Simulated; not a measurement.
The numbers below are computed, except where a source is named.
Question: Code: a radial shooting solver on a logarithmic mesh with Libxc functionals. Model: scalar-relativistic Kohn-Sham, LDA (Slater exchange, VWN5 correlation), spin-unpolarised, spherical densities, finite nucleus; Fermi nuclear charge, rms radius of each element as measured or else 0.836 A^(1/3) + 0.57 fm. Response by self-consistent Sternheimer equations with the Hartree and adiabatic LDA kernel, the relativistic mass of each level held fixed and spin-orbit coupling left out. For heavy and open-shell atoms this level of theory can miss by tens of per cent. Rank Rh, As3+, No2+, Tm, Au2+ (NIST ground configurations) by static dipole polarisability, largest first.

Answer: Tm 129.5, Rh 53.21, Au2+ 8.906, No2+ 8.687, As3+ 6.521 bohr^3.

Cost: 5 timed runs behind this took 0.42 to 4.1 s of wall time each (median 0.92 s), on one thread (processor not recorded).
